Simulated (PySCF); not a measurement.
Choosing a molecule for a target property.

All species are isolated and taken at one optimised geometry, non-relativistic unless stated; the electronic structure was computed with PySCF and density fitting.

The conformers computed, where there is a choice (atom-mapped SMILES and torsion angles):
- `[CH3:1][NH:2][SiH2:3]/[CH:4]=[CH:5]/[SiH3:6]`: C1–N2–Si3–C4 175°, N2–Si3–C4–C5 -22°
- `[O:1]=[CH:2][C:3](=[O:4])[C:5]([Cl:6])=[C:7]=[S:8]`: O1–C2–C3–O4 180°, C2–C3–C5–Cl6 180°
- `[CH3:1][O:2][C:3](=[O:4])[c:5]1[cH:6][cH:7][o:8][cH:9]1`: C1–O2–C3–O4 0°, O2–C3–C5–C6 0°
- `[CH3:1][C@H:2]([OH:3])[C:4]([F:5])([F:6])[F:7]`: C1–C2–C4–F5 -65°, H–O3–C2–C1 -177°
- `[CH3:1][NH:2][p:3]1[cH:4][cH:5][cH:6][cH:7]1`: C1–N2–P3–C4 -174°
- `[CH2:1]=[CH:2][C@H:3]1[CH2:4][SiH2:5]1`: C1–C2–C3–C4 -22°

(1) Wanted: electronic spatial extent ⟨r²⟩ about the centre of nuclear charge between 600 bohr² and 1000 bohr² (CAM-B3LYP/def2-SVPD) and static isotropic polarisability above 77 au (CAM-B3LYP/def2-SVPD), at GFN2-xTB geometries. Which candidate meets both?
A. `C1[SiH2][C@H]1C=C`
B. `COC(=O)c1ccoc1`
C. `O=CC(=O)C(Cl)=C=S`
D. `CNp1cccc1`
E. `N#Cc1cccoc1=O`
F. `C(/[SiH3])=C\[SiH2]NC`
G. `C[C@H](O)C(F)(F)F`

(2) Wanted: HOMO–LUMO gap below 8 eV (CAM-B3LYP/def2-SVPD) and lowest triplet excitation (Tamm–Dancoff) below 2.4 eV (TDA CAM-B3LYP/def2-SVPD), at GFN2-xTB geometries. Which candidate meets both?
A. `CN[SiH2]/C=C/[SiH3]`
B. `N#Cc1cccoc1=O`
C. `O=CC(=O)C(Cl)=C=S`
D. `C[C@H](O)C(F)(F)F`

(3) Wanted: lowest singlet excitation above 4.2 eV (TDDFT CAM-B3LYP/def2-SVPD) and HOMO energy above -8.7 eV (CAM-B3LYP/def2-SVPD), at GFN2-xTB geometries. Which candidate meets both?
A. `N#Cc1cccoc1=O`
B. `C[C@H](O)C(F)(F)F`
C. `CN[SiH2]/C=C/[SiH3]`
D. `O=CC(=O)C(Cl)=C=S`
E. `CNp1cccc1`

(4) Wanted: dipole moment above 1.6 D (CAM-B3LYP/def2-SVPD) and smallest rotational constant above 1.2 GHz (GFN2-xTB), at GFN2-xTB geometries. Which candidate meets both?
A. `c1p(NC)ccc1`
B. `C=C[C@H]1C[SiH2]1`
C. `N([SiH2]/C=C/[SiH3])C`
D. `N#CC1=CC=COC1=O`
E. `C[C@H](O)C(F)(F)F`

Answers

(1) D. Computed values:
| species | electronic spatial extent ⟨r²⟩ about the centre of nuclear charge | static isotropic polarisability |
| --- | --- | --- |
| C1[SiH2][C@H]1C=C | 573 bohr² | 76.1 au |
| C[C@H](O)C(F)(F)F | 671 bohr² | 45.2 au |
| CNp1cccc1 | 930 bohr² | 88.6 au |
| N#Cc1cccoc1=O | 1037 bohr² | 80.5 au |
| COC(=O)c1ccoc1 | 1286 bohr² | 78.0 au |
| O=CC(=O)C(Cl)=C=S | 1326 bohr² | 97.1 au |
| C(/[SiH3])=C\[SiH2]NC | 1600 bohr² | 100.5 au |

(2) C. Computed values:
```csv
species,HOMO–LUMO gap,lowest triplet excitation (Tamm–Dancoff)
O=CC(=O)C(Cl)=C=S,5.97 eV,2.22 eV
N#Cc1cccoc1=O,7.03 eV,2.65 eV
CN[SiH2]/C=C/[SiH3],8.47 eV,4.12 eV
C[C@H](O)C(F)(F)F,11.37 eV,7.38 eV
```

(3) C. Computed values:
| species | lowest singlet excitation | HOMO energy |
| --- | --- | --- |
| O=CC(=O)C(Cl)=C=S | 2.48 eV | -8.40 eV |
| CNp1cccc1 | 4.04 eV | -7.70 eV |
| N#Cc1cccoc1=O | 4.27 eV | -8.91 eV |
| CN[SiH2]/C=C/[SiH3] | 5.60 eV | -8.17 eV |
| C[C@H](O)C(F)(F)F | 7.74 eV | -10.36 eV |

(4) E. Computed values:
```
              species  dipole moment  smallest rotational constant
    C=C[C@H]1C[SiH2]1         0.88 D                     2.555 GHz
N([SiH2]/C=C/[SiH3])C         1.04 D                     0.722 GHz
          c1p(NC)ccc1         1.54 D                     1.380 GHz
    C[C@H](O)C(F)(F)F         1.70 D                     1.965 GHz
      N#CC1=CC=COC1=O         7.43 D                     1.038 GHz
```

Time and hardware: 7 timed runs behind this (TDDFT CAM-B3LYP/def2-SVPD; inputs of 9 to 17 atoms) needed 29 to 59 s of wall time each (median 36 s), on one thread of various AMD EPYC, Arm Neoverse and Intel Xeon processors (where recorded). Some hosts were shared with other jobs, which can slow a run.
